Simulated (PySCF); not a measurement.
These are PBE-D3(BJ)/def2-TZVP (PySCF) values and carry that method's errors. All species are isolated molecules in the gas phase. One relaxed conformer stands for a flexible species; it need not be the lowest. Delta-SCF ions had no search for a lower state. Excitations are Tamm–Dancoff values on a coarser integration grid. The basis has no diffuse functions, so Rydberg states are missing or too high.

Reference species (SMILES): `BCC=C` (neutral, multiplicity 1).

```json
{
  "HOMO–LUMO gap": "3.79 eV",
  "T1 excitation (TDA)": "3.65 eV",
  "S1 excitation (TDA)": "3.87 eV",
  "vertical ionisation energy (Delta-SCF)": "9.35 eV"
}
```

Changed species: `BC1CC1`.

Question: Predict the effect on the HOMO–LUMO gap, T1 excitation (TDA), S1 excitation (TDA) and vertical ionisation energy (Delta-SCF).

Answer: the HOMO–LUMO gap goes up by 1.23 eV, to 5.02 eV; the T1 excitation (TDA) goes up by 1.04 eV, to 4.69 eV; the S1 excitation (TDA) goes up by 1.40 eV, to 5.27 eV; the vertical ionisation energy (Delta-SCF) increases by 0.88 eV, to 10.23 eV.
